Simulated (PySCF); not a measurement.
How exact exchange moves a shielding

Molecule: `[NH3+][BH2-]OCC`, C2H10BNO.

Cartesian coordinates in Å; atom numbers follow the order of the lines, from 1:
```xyz
15

C    -2.395   -0.061   -0.193
C    -0.955    0.063    0.256
O    -0.117   -0.565   -0.660
B     1.245   -0.793   -0.315
N     2.068    0.623   -0.714
H    -3.078    0.441    0.510
H    -2.679   -1.122   -0.262
H    -2.528    0.387   -1.190
H    -0.830   -0.375    1.266
H    -0.707    1.146    0.365
H     1.783   -1.621   -1.044
H     1.485   -0.933    0.888
H     3.072    0.520   -0.570
H     1.898    0.830   -1.700
H     1.744    1.421   -0.166
```

GIAO shieldings (ppm, equivalent atoms averaged) in PySCF on the PBE0-D3(BJ)/def2-SVP geometry, basis pcSseg-1, gas phase, non-relativistic:

| functional | exact exchange (%) | σ(C2) | σ(O3) | σ(B4) |
| --- | --- | --- | --- | --- |
| BLYP | 0 | 104.5 | 244.4 | 96.5 |
| BP86 | 0 | 110.1 | 254.8 | 100.1 |
| PBE | 0 | 110.5 | 251.4 | 99.8 |
| B3LYP | 20 | 111.1 | 262.6 | 100.9 |
| mPW1PW91 | 25 | 117.3 | 272.6 | 104.9 |
| BHandHLYP | 50 | 119.5 | 282.0 | 106.5 |
| HF | 100 | 132.1 | 306.6 | 115.9 |

Q: Fit each shielding as a line in the percentage of exact exchange.

A: σ(C2) = 108.4 + 0.24 x (rms 2.3 ppm); σ(O3) = 251.9 + 0.57 x (rms 4.1 ppm); σ(B4) = 98.8 + 0.17 x (rms 1.4 ppm). The functionals also differ in their semilocal parts, which the line can't hold; Hartree–Fock has no correlation at all.

Q: What does the line predict for PBE0 (25 %), and what does the run give?

A: σ(C2): 114.4 predicted, 118.0 computed; σ(O3): 266.1 predicted, 272.2 computed; σ(B4): 103.0 predicted, 104.9 computed ppm.

Run times: 8 timed runs behind this (inputs of 15 atoms) needed 4.8 to 17 s of wall time each (median 10 s), on one thread of Arm Neoverse V1 or Arm Neoverse V2. Among them: HF/pcSseg-1 NMR shielding, 4.8 s; BHandHLYP/pcSseg-1 NMR shielding, 9.4 s; mPW1PW91/pcSseg-1 NMR shielding, 10 s; B3LYP/pcSseg-1 NMR shielding, 11 s; BLYP/pcSseg-1 NMR shielding, 17 s; BP86/pcSseg-1 NMR shielding, 17 s. This isn't a like-for-like benchmark. The hosts were shared with other jobs, which can slow a run.
